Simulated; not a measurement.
Born–Oppenheimer molecular dynamics of FGe₂H₇S (11 atoms, charge 0, multiplicity 1). It starts at the highest image of a converged band. Of that band: Neighbouring images differ by up to 2.1 eV, so the band resolves the path poorly. A vibrational analysis at the climbing image gives one clearly imaginary mode, 1215i cm⁻¹: a first-order saddle point.

Theory: RKS BHLYP/def2-SVP.

```
ensemble                      : NVE (velocity Verlet)
time step                     : 0.5 fs
steps asked                   : 200
starting velocities drawn for : 100 K
seed                          : 2338
```

Frames 5 fs apart, positions in Å, forces in eV/Å.

Velocities at 30 fs (Å/ps):

```
Ge 3.89 0.90 4.93
Ge 0.06 0.10 -4.32
H -12.86 4.82 -18.17
H -20.68 14.46 19.86
H -8.18 -13.87 9.64
F 5.35 -1.05 -6.09
H 4.02 -20.28 -2.13
H -6.96 12.79 -5.71
S -6.49 -1.56 3.52
H -3.47 10.77 6.60
H -130.54 -11.64 -50.97
```

```xyz
11
Properties=species:S:1:pos:R:3:forces:R:3 time_fs=30 energy_less_start_eV=-1.445 T=1340
Ge -0.327 0.138 0.091 0.89 -0.14 1.55
Ge -0.078 0.002 2.671 0.03 0.07 -0.87
H -1.371 0.042 3.538 0.05 -0.10 -0.18
H 0.721 -1.270 2.986 -0.18 -0.06 -0.01
H 0.799 1.163 3.148 -0.06 0.10 -0.11
F 1.432 0.149 0.312 0.58 0.09 -0.68
H -0.694 1.426 -0.622 0.09 0.28 0.07
H -0.580 -1.032 -0.863 0.11 -0.13 0.19
S -2.965 -0.087 0.507 -0.85 0.03 1.96
H -2.947 -1.431 0.567 -0.05 0.13 0.06
H -2.729 0.070 1.912 -0.60 -0.27 -1.99
11
Properties=species:S:1:pos:R:3:forces:R:3 time_fs=35 energy_less_start_eV=-1.643 T=1510
Ge -0.306 0.141 0.118 1.15 -0.19 1.51
Ge -0.079 0.003 2.648 -0.86 0.25 -0.64
H -1.421 0.056 3.424 0.07 -0.02 -0.11
H 0.625 -1.250 3.087 0.22 -0.60 -0.06
H 0.769 1.132 3.187 0.19 0.41 -0.09
F 1.463 0.144 0.278 0.44 0.06 -0.71
H -0.675 1.394 -0.636 -0.04 0.53 0.09
H -0.607 -0.993 -0.865 -0.03 -0.28 0.28
S -3.001 -0.094 0.521 -0.91 0.00 -1.43
H -2.970 -1.417 0.602 -0.02 -0.43 -0.05
H -3.415 0.025 1.749 -0.21 0.27 1.21
11
Properties=species:S:1:pos:R:3:forces:R:3 time_fs=40 energy_less_start_eV=-1.275 T=1198
Ge -0.281 0.145 0.151 1.30 0.59 0.60
Ge -0.081 0.004 2.623 0.00 -0.24 0.28
H -1.459 0.065 3.287 -0.12 0.07 0.13
H 0.561 -1.331 3.161 -0.17 0.53 -0.52
H 0.768 1.175 3.196 -0.18 -0.27 -0.34
F 1.498 0.141 0.234 0.10 0.01 -0.69
H -0.657 1.461 -0.618 0.13 -0.43 0.55
H -0.637 -1.012 -0.800 -0.07 -0.08 0.30
S -3.048 -0.102 0.530 -3.29 -0.55 2.36
H -3.002 -1.461 0.628 -0.08 0.59 -0.02
H -4.029 0.025 1.730 2.40 -0.22 -2.65
11
Properties=species:S:1:pos:R:3:forces:R:3 time_fs=45 energy_less_start_eV=-1.771 T=1621
Ge -0.252 0.150 0.185 1.67 -0.09 0.53
Ge -0.085 0.005 2.599 -0.92 -0.03 0.35
H -1.514 0.088 3.177 0.19 0.09 0.18
H 0.474 -1.323 3.127 0.18 0.04 -0.25
H 0.739 1.175 3.135 0.09 -0.01 -0.08
F 1.535 0.137 0.181 -0.23 -0.04 -0.60
H -0.619 1.458 -0.490 -0.13 0.15 0.00
H -0.683 -1.052 -0.667 -0.02 0.06 0.11
S -3.116 -0.113 0.552 1.50 0.17 -1.91
H -3.050 -1.425 0.651 -0.05 -0.65 0.08
H -4.186 -0.011 1.208 -2.29 0.31 1.59
11
Properties=species:S:1:pos:R:3:forces:R:3 time_fs=50 energy_less_start_eV=-1.761 T=1613
Ge -0.217 0.155 0.221 1.67 -0.25 0.13
Ge -0.091 0.006 2.576 -1.30 0.41 0.41
H -1.530 0.133 3.110 0.22 0.05 0.27
H 0.429 -1.314 3.037 0.45 -0.59 0.14
H 0.732 1.172 3.057 0.33 0.22 0.19
F 1.569 0.132 0.121 -0.52 -0.08 -0.50
H -0.608 1.484 -0.358 -0.20 0.29 -0.31
H -0.732 -1.081 -0.510 0.07 0.08 -0.21
S -3.182 -0.124 0.567 -2.81 -0.27 0.24
H -3.118 -1.472 0.688 -0.24 0.42 0.00
H -4.608 -0.010 0.816 2.35 -0.27 -0.36
11
Properties=species:S:1:pos:R:3:forces:R:3 time_fs=55 energy_less_start_eV=-1.776 T=1626
Ge -0.177 0.159 0.257 1.02 0.61 -1.15
Ge -0.101 0.008 2.554 0.29 -0.12 1.54
H -1.503 0.187 3.109 -0.12 -0.04 0.36
H 0.470 -1.395 2.964 -0.15 0.67 -0.08
H 0.786 1.198 3.014 -0.13 -0.46 0.05
F 1.596 0.127 0.055 -0.71 -0.06 -0.34
H -0.634 1.552 -0.285 0.16 -0.69 -0.02
H -0.764 -1.089 -0.400 0.19 0.16 -0.35
S -3.261 -0.136 0.581 -2.82 0.23 -0.23
H -3.236 -1.464 0.728 -0.15 -0.09 -0.01
H -4.707 -0.048 0.447 2.42 -0.21 0.22
11
Properties=species:S:1:pos:R:3:forces:R:3 time_fs=60 energy_less_start_eV=-1.871 T=1707
Ge -0.134 0.165 0.290 0.62 -0.11 -2.01
Ge -0.111 0.010 2.538 0.06 0.06 2.26
H -1.488 0.230 3.183 0.15 -0.16 0.04
H 0.490 -1.360 2.883 -0.09 0.10 0.18
H 0.822 1.138 2.990 0.02 -0.10 0.19
F 1.615 0.121 -0.015 -0.61 0.00 -0.10
H -0.634 1.495 -0.231 -0.01 0.14 -0.32
H -0.752 -1.063 -0.370 0.24 0.06 -0.32
S -3.354 -0.147 0.596 2.21 0.02 1.43
H -3.388 -1.469 0.769 0.03 -0.16 0.03
H -4.480 -0.120 0.043 -2.64 0.15 -1.39
11
Properties=species:S:1:pos:R:3:forces:R:3 time_fs=65 energy_less_start_eV=-1.516 T=1404
Ge -0.088 0.171 0.316 0.11 -0.15 -3.12
Ge -0.120 0.012 2.529 -0.06 0.32 2.82
H -1.445 0.237 3.271 0.06 -0.14 -0.17
H 0.496 -1.312 2.844 0.12 -0.72 0.35
H 0.865 1.056 3.010 0.18 0.29 0.23
F 1.626 0.115 -0.087 -0.29 0.09 0.15
H -0.632 1.460 -0.246 -0.01 0.37 -0.24
H -0.686 -1.023 -0.413 0.11 -0.09 -0.14
S -3.440 -0.158 0.614 -2.83 -0.41 -2.21
H -3.537 -1.497 0.813 0.03 0.43 -0.09
H -4.553 -0.167 -0.464 2.59 0.01 2.40
11
Properties=species:S:1:pos:R:3:forces:R:3 time_fs=70 energy_less_start_eV=-1.856 T=1693
Ge -0.043 0.177 0.331 -0.65 0.53 -4.33
Ge -0.129 0.014 2.530 1.50 -0.62 3.66
H -1.396 0.213 3.326 -0.37 0.00 -0.09
H 0.509 -1.383 2.875 -0.44 0.48 -0.07
H 0.932 1.020 3.076 -0.38 -0.17 -0.12
F 1.633 0.111 -0.157 0.14 0.19 0.33
H -0.625 1.489 -0.305 0.34 -0.43 0.35
H -0.596 -0.998 -0.486 -0.06 -0.01 0.20
S -3.543 -0.171 0.620 0.70 0.63 1.52
H -3.682 -1.466 0.844 -0.06 -0.52 0.05
H -4.142 -0.209 -0.520 -0.71 -0.08 -1.51
11
Properties=species:S:1:pos:R:3:forces:R:3 time_fs=75 energy_less_start_eV=-1.825 T=1667
Ge 0.001 0.183 0.333 -0.63 -0.11 -3.82
Ge -0.134 0.015 2.542 0.78 -0.64 3.46
H -1.418 0.188 3.350 -0.11 0.10 -0.34
H 0.437 -1.377 2.899 -0.19 0.07 -0.05
H 0.928 0.963 3.124 -0.13 0.13 0.00
F 1.643 0.108 -0.223 0.61 0.23 0.40
H -0.553 1.450 -0.300 -0.05 0.31 0.07
H -0.521 -0.980 -0.516 -0.29 -0.12 0.29
S -3.646 -0.181 0.632 -0.18 -0.32 -1.73
H -3.837 -1.502 0.873 0.07 0.39 -0.27
H -3.742 -0.276 -0.789 0.12 -0.05 2.00
11
Properties=species:S:1:pos:R:3:forces:R:3 time_fs=80 energy_less_start_eV=-1.738 T=1594
Ge 0.043 0.190 0.322 -0.67 -0.19 -2.83
Ge -0.137 0.014 2.566 0.00 -0.16 2.40
H -1.471 0.187 3.297 0.00 0.20 -0.38
H 0.324 -1.368 2.919 0.21 -0.70 0.16
H 0.895 0.936 3.176 0.18 0.36 0.22
F 1.659 0.109 -0.284 0.78 0.16 0.35
H -0.487 1.473 -0.276 -0.18 0.40 -0.06
H -0.511 -0.987 -0.482 -0.33 -0.10 0.18
S -3.748 -0.191 0.639 0.73 0.08 -2.83
H -3.980 -1.487 0.851 0.02 -0.25 -0.11
H -3.408 -0.357 -0.810 -0.74 0.19 2.91
11
Properties=species:S:1:pos:R:3:forces:R:3 time_fs=85 energy_less_start_eV=-1.943 T=1772
Ge 0.082 0.196 0.301 -0.93 0.52 -2.01
Ge -0.138 0.012 2.598 0.89 -0.71 1.84
H -1.531 0.232 3.160 -0.13 0.20 -0.15
H 0.243 -1.469 2.963 -0.07 0.60 -0.08
H 0.884 0.974 3.268 -0.31 -0.26 -0.06
F 1.686 0.111 -0.340 0.51 0.03 0.27
H -0.455 1.566 -0.256 0.14 -0.61 0.20
H -0.574 -1.009 -0.405 -0.08 0.21 0.05
S -3.847 -0.201 0.631 -2.19 0.59 3.06
H -4.117 -1.504 0.802 0.00 0.05 0.07
H -3.142 -0.423 -0.358 2.18 -0.63 -3.19
```

Of the whole run (100 fs, mean temperature of the second half 1665 K): The conserved energy stayed within 0.47 meV per atom of its start (net change -0.26 meV per atom), so the integration is sound. The kinetic energy rose, since the run started high on the potential surface and went downhill. It ends in pieces (FGe2H5 + H2S), so much of that is their flight and rotation, not heat. A run of 0.1 ps of so small a system gives no equilibrium averages. The orbitals stay closed-shell, which can raise the energy where a bond breaks towards radicals; this wasn't checked here.

Run time: 12 min on 4 threads of Intel(R) Xeon(R) Platinum 8259CL CPU @ 2.50GHz (Skylake/Cascade Lake), with other jobs on the host, peak memory 0.41 GiB.
